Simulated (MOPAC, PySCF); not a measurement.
C8H20Mo2O6 with the pieces (SMILES) C#C, C[O-], neutral singlet in the gas phase. The multiplicity was assumed; other spin states weren't computed. In the def2 sets core potentials replace the inner electrons of Mo.

Cartesian coordinates (Å):
```xyz
36

Mo     0.4073     0.4034     1.2459
Mo     0.2390     0.3616    -0.9463
O      2.2838     0.1273     1.4362
C      2.9292     0.0716     2.6855
H      2.2366     0.1984     3.5465
H      3.4348    -0.9031     2.8043
H      3.6924     0.8673     2.7512
O     -0.2507     2.1585     1.5929
C     -0.3567     2.6970     2.8886
H     -1.4086     2.9565     3.1033
H     -0.0122     2.0016     3.6855
H      0.2490     3.6175     2.9646
O     -0.7480    -1.0724     1.6752
C     -0.9970    -1.4904     2.9981
H     -2.0780    -1.4304     3.2162
H     -0.6717    -2.5375     3.1315
H     -0.4661    -0.8737     3.7547
O      1.3918     1.8077    -1.4161
C      1.6061     2.1736    -2.7569
H      2.6782     2.0837    -3.0076
H      1.0397     1.5468    -3.4813
H      1.3001     3.2230    -2.9164
O     -1.6366     0.6408    -1.1220
C     -2.2751     0.6232    -2.3772
H     -1.5641     0.5416    -3.2287
H     -2.9633    -0.2382    -2.4312
H     -2.8542     1.5534    -2.5137
O      0.8663    -1.4059    -1.2775
C      0.8805    -1.9566    -2.5737
H      0.1621    -2.7928    -2.6297
H      0.6076    -1.2227    -3.3639
H      1.8910    -2.3365    -2.8059
C     -2.1382    -2.5668    -0.6936
C     -2.6689    -3.1300    -1.6299
H     -1.6637    -2.0643     0.1445
H     -3.1426    -3.6331    -2.4528
```
Charge 0, multiplicity 1.

All levels are single points at this geometry (r2SCAN-D4/def2-SVP); Pople sets use spherical d functions. Orbital energies aren't observables, and empty levels follow the basis.

PBE/6-31G* (LANL2DZ on Mo) in PySCF gives dipole (D) = 0.41.

Q: Estimate the dipole (D) from each of these levels: B3LYP-D3(BJ)/def2-SVP in PySCF; PBE-D3(BJ)/def2-SVP in PySCF; TPSSh-D3(BJ)/def2-SVP in PySCF; B3LYP/6-31G* (LANL2DZ on Mo) in PySCF; HF/6-31G* (LANL2DZ on Mo) in PySCF; AM1 in MOPAC; PM6 in MOPAC; PM7 in MOPAC.

A: 
| level | dipole (D) |
|---|---|
| B3LYP-D3(BJ)/def2-SVP in PySCF | 0.53 |
| PBE-D3(BJ)/def2-SVP in PySCF | 0.54 |
| TPSSh-D3(BJ)/def2-SVP in PySCF | 0.53 |
| B3LYP/6-31G* (LANL2DZ on Mo) in PySCF | 0.40 |
| HF/6-31G* (LANL2DZ on Mo) in PySCF | 0.29 |
| AM1 in MOPAC | 0.19 |
| PM6 in MOPAC | 0.45 |
| PM7 in MOPAC | 0.60 |
